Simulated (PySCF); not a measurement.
Isomers of C6H12OSi2.

All values: PBE0/pcSseg-1 (PySCF) at GFN2-xTB geometries, gas phase, one conformer each.

**Question.** Rank by the highest IAO charge on any atom, lowest value first.
A. `[CH2:1]=[CH:2][SiH:3]([CH:4]=[CH2:5])[C:6](=[CH2:7])[O:8][SiH3:9]` with C1–C2–Si3–C4 1°, C2–Si3–C4–C5 104°, C2–Si3–C6–C7 -117°, Si3–C6–O8–Si9 -175°
B. `[CH3:1][SiH2:2][c:3]1[cH:4][cH:5][c:6]([CH2:7][SiH3:8])[o:9]1` with C1–Si2–C3–C4 -12°, C5–C6–C7–Si8 -105°
C. `[CH:1]#[C:2][Si@:3]1([CH3:4])[CH2:5][C@H:6]([O:7][SiH3:8])[CH2:9]1` with C5–C6–O7–Si8 67°, C2–Si3–C5–C6 -122°, Si3–C5–C6–O7 132°, C5–C6–C9–Si3 -12°, C2–Si3–C9–C6 121°
D. `[CH3:1][CH2:2][C:3]1=[CH:4][SiH2:5][CH:6]=[CH:7][SiH2:8][O:9]1` with C1–C2–C3–C4 -106°
E. `[CH2:1]=[CH:2][C:3]1=[C:4]([CH2:5][CH2:6][OH:7])[SiH2:8][SiH2:9]1` with C1–C2–C3–C4 -179°, C3–C4–C5–C6 154°, C4–C5–C6–O7 53°, C5–C6–O7–H 59°
F. `[CH:1]#[C:2][Si@@H:3]([O:4][CH:5]1[CH2:6][CH2:7]1)[SiH2:8][CH3:9]` with C2–Si3–O4–C5 -53°, Si3–O4–C5–C6 83°, C2–Si3–Si8–C9 -45°

**Answer.** E (+0.468 e), B (+0.779 e), F (+0.868 e), A (+0.904 e), D (+1.005 e), C (+1.046 e).

**Question.** Rank by the highest Hirshfeld charge on any atom, highest value first.
A. `[CH:1]#[C:2][Si@@H:3]([O:4][CH:5]1[CH2:6][CH2:7]1)[SiH2:8][CH3:9]` with C2–Si3–O4–C5 -53°, Si3–O4–C5–C6 83°, C2–Si3–Si8–C9 -45°
B. `[CH2:1]=[CH:2][SiH:3]([CH:4]=[CH2:5])[C:6](=[CH2:7])[O:8][SiH3:9]` with C1–C2–Si3–C4 1°, C2–Si3–C4–C5 104°, C2–Si3–C6–C7 -117°, Si3–C6–O8–Si9 -175°
C. `[CH2:1]=[CH:2][C:3]1=[C:4]([CH2:5][CH2:6][OH:7])[SiH2:8][SiH2:9]1` with C1–C2–C3–C4 -179°, C3–C4–C5–C6 154°, C4–C5–C6–O7 53°, C5–C6–O7–H 59°
D. `[CH2:1]=[C:2]1[CH2:3][CH2:4][C@@H:5]2[SiH2:6][O:7][SiH2:8][C@H:9]12` with C1–C2–C3–C4 -165°, C2–C3–C4–C5 -33°, C3–C4–C5–Si6 155°, C4–C5–Si6–O7 -91°
E. `[CH:1]#[C:2]/[CH:3]=[CH:4]\[CH2:5][SiH2:6][CH2:7][O:8][SiH3:9]` with C3–C4–C5–Si6 -102°, C4–C5–Si6–C7 65°, C5–Si6–C7–O8 66°, Si6–C7–O8–Si9 -175°
F. `[CH:1]#[C:2][Si@:3]1([CH3:4])[CH2:5][C@H:6]([O:7][SiH3:8])[CH2:9]1` with C5–C6–O7–Si8 67°, C2–Si3–C5–C6 -122°, Si3–C5–C6–O7 132°, C5–C6–C9–Si3 -12°, C2–Si3–C9–C6 121°

**Answer.** F (+0.421 e), D (+0.403 e), B (+0.387 e), E (+0.370 e), A (+0.346 e), C (+0.214 e).

**Question.** Rank by HOMO–LUMO gap, lowest first.
A. `[SiH3:1][O:2][C:3]1=[CH:4][SiH2:5][C@H:6]2[CH2:7][C@@H:8]1[CH2:9]2` with Si1–O2–C3–C4 -3°
B. `[CH2:1]=[CH:2][C:3]1=[C:4]([CH2:5][CH2:6][OH:7])[SiH2:8][SiH2:9]1` with C1–C2–C3–C4 -179°, C3–C4–C5–C6 154°, C4–C5–C6–O7 53°, C5–C6–O7–H 59°
C. `[CH:1]#[C:2][Si@:3]1([CH3:4])[CH2:5][C@H:6]([O:7][SiH3:8])[CH2:9]1` with C5–C6–O7–Si8 67°, C2–Si3–C5–C6 -122°, Si3–C5–C6–O7 132°, C5–C6–C9–Si3 -12°, C2–Si3–C9–C6 121°
D. `[CH3:1][CH2:2][C:3]1=[CH:4][SiH2:5][CH:6]=[CH:7][SiH2:8][O:9]1` with C1–C2–C3–C4 -106°
E. `[CH2:1]=[CH:2][CH2:3][C@:4]1([SiH3:5])[CH:6]=[CH:7][O:8][SiH2:9]1` with C1–C2–C3–C4 112°, C2–C3–C4–Si5 60°
F. `[CH:1]#[C:2][Si@@H:3]([O:4][CH:5]1[CH2:6][CH2:7]1)[SiH2:8][CH3:9]` with C2–Si3–O4–C5 -53°, Si3–O4–C5–C6 83°, C2–Si3–Si8–C9 -45°

**Answer.** B (5.59 eV), D (6.19 eV), E (6.43 eV), A (6.89 eV), F (7.02 eV), C (7.48 eV).

All values together:

| SMILES | μ (D) | HOMO (eV) | LUMO (eV) | lowest IAO charge (e) | highest IAO charge (e) | lowest Hirshfeld charge (e) | highest Hirshfeld charge (e) |
| --- | --- | --- | --- | --- | --- | --- | --- |
| CCC1=C[SiH2]C=C[SiH2]O1 | 0.93 | -6.98 | -0.80 | -0.597 (O) | +1.005 (Si) | -0.191 (C) | +0.401 (Si) |
| C#C/C=C\C[SiH2]CO[SiH3] | 1.07 | -6.74 | -0.81 | -0.646 (O) | +0.873 (Si) | -0.223 (O) | +0.370 (Si) |
| C=CC1=C(CCO)[SiH2][SiH2]1 | 2.53 | -6.73 | -1.14 | -0.524 (O) | +0.468 (Si) | -0.184 (O) | +0.214 (Si) |
| C=C1CC[C@@H]2[SiH2]O[SiH2][C@H]12 | 1.65 | -6.80 | 0.02 | -0.890 (O) | +0.995 (Si) | -0.320 (O) | +0.403 (Si) |
| C=CC[C@]1([SiH3])C=CO[SiH2]1 | 0.93 | -6.48 | -0.05 | -0.606 (O) | +0.995 (Si) | -0.219 (O) | +0.413 (Si) |
| C=C(C)[C@@]1([SiH3])C=CO[SiH2]1 | 0.88 | -6.45 | 0.10 | -0.602 (O) | +0.998 (Si) | -0.217 (O) | +0.410 (Si) |
| C[SiH2]c1ccc(C[SiH3])o1 | 1.09 | -6.21 | -0.04 | -0.718 (C) | +0.779 (Si) | -0.210 (C) | +0.336 (Si) |
| C=C[SiH](C=C)C(=C)O[SiH3] | 0.32 | -7.04 | -0.47 | -0.593 (O) | +0.904 (Si) | -0.192 (O) | +0.387 (Si) |
| C#C[Si@@H](OC1CC1)[SiH2]C | 1.29 | -7.57 | -0.55 | -0.696 (C) | +0.868 (Si) | -0.213 (O) | +0.346 (Si) |
| [SiH3]OC1=C[SiH2][C@H]2C[C@@H]1C2 | 0.56 | -6.75 | 0.14 | -0.582 (O) | +0.868 (Si) | -0.200 (C) | +0.392 (Si) |
| CC#C/C=C\C[SiH2]O[SiH3] | 0.95 | -6.38 | -0.56 | -0.890 (O) | +1.034 (Si) | -0.305 (O) | +0.411 (Si) |
| C#C[Si@]1(C)C[C@H](O[SiH3])C1 | 1.53 | -7.60 | -0.12 | -0.715 (C) | +1.046 (Si) | -0.217 (O) | +0.421 (Si) |

Conformers: `[CH3:1][CH2:2][C:3]1=[CH:4][SiH2:5][CH:6]=[CH:7][SiH2:8][O:9]1` with C1–C2–C3–C4 -106°; `[CH:1]#[C:2]/[CH:3]=[CH:4]\[CH2:5][SiH2:6][CH2:7][O:8][SiH3:9]` with C3–C4–C5–Si6 -102°, C4–C5–Si6–C7 65°, C5–Si6–C7–O8 66°, Si6–C7–O8–Si9 -175°; `[CH2:1]=[CH:2][C:3]1=[C:4]([CH2:5][CH2:6][OH:7])[SiH2:8][SiH2:9]1` with C1–C2–C3–C4 -179°, C3–C4–C5–C6 154°, C4–C5–C6–O7 53°, C5–C6–O7–H 59°; `[CH2:1]=[C:2]1[CH2:3][CH2:4][C@@H:5]2[SiH2:6][O:7][SiH2:8][C@H:9]12` with C1–C2–C3–C4 -165°, C2–C3–C4–C5 -33°, C3–C4–C5–Si6 155°, C4–C5–Si6–O7 -91°; `[CH2:1]=[CH:2][CH2:3][C@:4]1([SiH3:5])[CH:6]=[CH:7][O:8][SiH2:9]1` with C1–C2–C3–C4 112°, C2–C3–C4–Si5 60°; `[CH2:1]=[C:2]([CH3:3])[C@@:4]1([SiH3:5])[CH:6]=[CH:7][O:8][SiH2:9]1` with C1–C2–C4–Si5 -128°; `[CH3:1][SiH2:2][c:3]1[cH:4][cH:5][c:6]([CH2:7][SiH3:8])[o:9]1` with C1–Si2–C3–C4 -12°, C5–C6–C7–Si8 -105°; `[CH2:1]=[CH:2][SiH:3]([CH:4]=[CH2:5])[C:6](=[CH2:7])[O:8][SiH3:9]` with C1–C2–Si3–C4 1°, C2–Si3–C4–C5 104°, C2–Si3–C6–C7 -117°, Si3–C6–O8–Si9 -175°; `[CH:1]#[C:2][Si@@H:3]([O:4][CH:5]1[CH2:6][CH2:7]1)[SiH2:8][CH3:9]` with C2–Si3–O4–C5 -53°, Si3–O4–C5–C6 83°, C2–Si3–Si8–C9 -45°; `[SiH3:1][O:2][C:3]1=[CH:4][SiH2:5][C@H:6]2[CH2:7][C@@H:8]1[CH2:9]2` with Si1–O2–C3–C4 -3°; `[CH3:1][C:2]#[C:3]/[CH:4]=[CH:5]\[CH2:6][SiH2:7][O:8][SiH3:9]` with C4–C5–C6–Si7 97°, C5–C6–Si7–O8 -179°; `[CH:1]#[C:2][Si@:3]1([CH3:4])[CH2:5][C@H:6]([O:7][SiH3:8])[CH2:9]1` with C5–C6–O7–Si8 67°, C2–Si3–C5–C6 -122°, Si3–C5–C6–O7 132°, C5–C6–C9–Si3 -12°, C2–Si3–C9–C6 121°.

Timing: 12 timed runs behind this (PBE0/pcSseg-1 NMR shielding; inputs of 21 atoms) took 40 s to 3.4 min of wall time each (median 92 s), on one thread of various Arm Neoverse and Intel Xeon processors. The hosts were shared with other jobs, which can slow a run.
